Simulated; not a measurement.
Reactions of `O[SiH](O)O[SiH](F)F`.

Program: an electronic-structure code. Geometries: PBE0-D4/def2-TZVP. ΔE: electronic, gas phase. CBS: MP2 limit from def2 TZ/QZ plus the TZ coupled-cluster correction, frozen cores. This one scheme is used for every species. DFT in def2-TZVPP. Each species was taken in one conformer, which may not be the lowest.

| reaction | HF/CBS(def2) (kJ/mol) | ωB97M-V (kJ/mol) | CCSD(T)/CBS(def2) (kJ/mol) |
| --- | --- | --- | --- |
| `O[SiH](O)O[SiH](F)F` + `C=CSBO` → `O[SiH](O)O[Si](O)(F)F` + `BSC=C` | -18 | -13 | -15 |
| `O[SiH](O)O[SiH](F)F` + `C[SiH](O)O` → `C[SiH](O)O[SiH](O)O` + `O[SiH](F)F` | -1 | -7 | -6 |
| `O[SiH](O)O[SiH](F)F` + H–F → `O[SiH](O)F` + `O[SiH](F)F` | -32 | -29 | -24 |
| `O[SiH](O)O[SiH](F)F` + `CC(=O)O[SiH2]F` → `CC(=O)O[SiH](F)F` + `O[SiH](O)O[SiH2]F` | 4 | 10 | 9 |
| `O[SiH](O)O[SiH](F)F` + H₂ → `O[SiH2]O` + `O[SiH](F)F` | 117 | 119 | 120 |
| `O[SiH](O)O[SiH](F)F` + H₂S → `O[SiH](O)S` + `O[SiH](F)F` | 95 | 72 | 74 |
| `O[SiH](O)O[SiH](F)F` + H₂ → `F[SiH2]F` + `O[SiH](O)O` | 120 | 123 | 124 |

Largest T1 diagnostic: 0.014, for `BSC=C`.

Wall-clock times of runs on species here: PBE0-D4/def2-TZVP vibrational analysis (15 runs), 0.15 s to 4.9 min each. They ran on 2 to 4 threads of various AMD EPYC and Arm Neoverse processors (where recorded), plus one NVIDIA H100 GPU for 2 of the runs. Some shared hosts and GPUs; development build.
